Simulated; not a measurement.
The numbers below are computed, except where a source is named.
All-electron atom: Cd14+ in [Ar] 3d9.75 4s2 4p4 5p0.25 (fractional occupations, a model configuration). Level of theory: Dirac Kohn-Sham, PBE, spin-unpolarised, spherical densities, point nucleus; open shells fill j = l - 1/2 first (a radial shooting solver on a logarithmic mesh with Libxc functionals).

Unscreened Slater integrals over Kohn-Sham orbitals (eV). Large and small components are both included. Empty in this configuration: 4d3/2.

integral          value
F0(5p1/2,5p1/2)  15.927
F0(5p1/2,4p3/2)  19.220
G2(5p1/2,4p3/2)  1.9482
F0(5p1/2,4p1/2)  19.308
G0(5p1/2,4p1/2)  1.4673
F0(5p1/2,4s1/2)  19.409
G1(5p1/2,4s1/2)  1.8780
F0(5p1/2,4d3/2)  19.009
G1(5p1/2,4d3/2)  2.1130
F0(4p3/2,4p3/2)  29.238
F2(4p3/2,4p3/2)  15.471
F0(4p3/2,4p1/2)  29.553
G2(4p3/2,4p1/2)  15.587
F0(4p3/2,4s1/2)  29.941
G1(4p3/2,4s1/2)  20.434
F0(4p3/2,4d3/2)  28.440
F2(4p3/2,4d3/2)  14.786
G1(4p3/2,4d3/2)  18.706
G3(4p3/2,4d3/2)  11.854
F0(4p1/2,4p1/2)  29.884
F0(4p1/2,4s1/2)  30.287
G1(4p1/2,4s1/2)  20.731
F0(4p1/2,4d3/2)  28.729
G1(4p1/2,4d3/2)  18.889
F0(4s1/2,4s1/2)  30.717
F0(4s1/2,4d3/2)  29.084
G2(4s1/2,4d3/2)  14.640
F0(4d3/2,4d3/2)  27.743
F2(4d3/2,4d3/2)  14.323

Run time: the run behind this needed 0.16 s of wall time on one thread (processor not recorded).
